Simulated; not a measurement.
Family: cubic cages (RGeO1.5)8. Isolated molecules, 0 K electronic values unless said otherwise. Each species was relaxed from one start; no search for lower structures was made at this level. Multiplicities of some members were assumed.

These are PBE0-D3(BJ)/def2-SVP // PBE-D3(BJ)/def2-SVP in values and carry that method's errors.

```csv
species,HOMO (eV),LUMO (eV),dipole moment (D)
R = H ((HGeO1.5)8 cube),-8.73,-0.88,0.00
R = F,-10.71,[?],[?]
R = Cl ((ClGeO1.5)8 cube),-9.74,-3.10,0.00
R = OH ((OHGeO1.5)8 cube),-9.31,-2.08,–
R = CH3 ((CH3GeO1.5)8 cube),-8.10,-0.22,0.00
R = C2H5,[?],-0.39,–
R = CH2=CH,-7.94,-0.57,0.82
R = CF3 ((CF3GeO1.5)8 cube),[?],-2.32,0.00
R = OCH3,-8.38,[?],–
R = SiH3,-8.04,[?],[?]
R = NH2 ((NH2GeO1.5)8 cube),-7.61,-0.92,–
```

Q: Fill in the missing entries.

A: 
- R = F, LUMO (eV): -3.72
- R = F, dipole moment (D): 0.00
- R = C2H5, HOMO (eV): -8.02
- R = CF3 ((CF3GeO1.5)8 cube), HOMO (eV): -9.95
- R = OCH3, LUMO (eV): -1.95
- R = SiH3, LUMO (eV): -0.68
- R = SiH3, dipole moment (D): 0.00
